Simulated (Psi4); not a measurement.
ClK, singlet, geometry from GFN2-xTB (such geometries of metal compounds can be far from the true shape).

Psi4 was given this input:
```
memory 2 GB

molecule {
0 1
K    -0.00000000   -0.00000000   -1.21784993
Cl    0.00000000    0.00000000    1.36112639
}

set {
  basis sto-3g
}

energy('b3lyp')
print_variables()
```

Q: What does this run give for the number of basis functions, dipole moment?

A: 
```yaml
number_of_basis_functions: 22
dipole_moment: 8.16 D
```
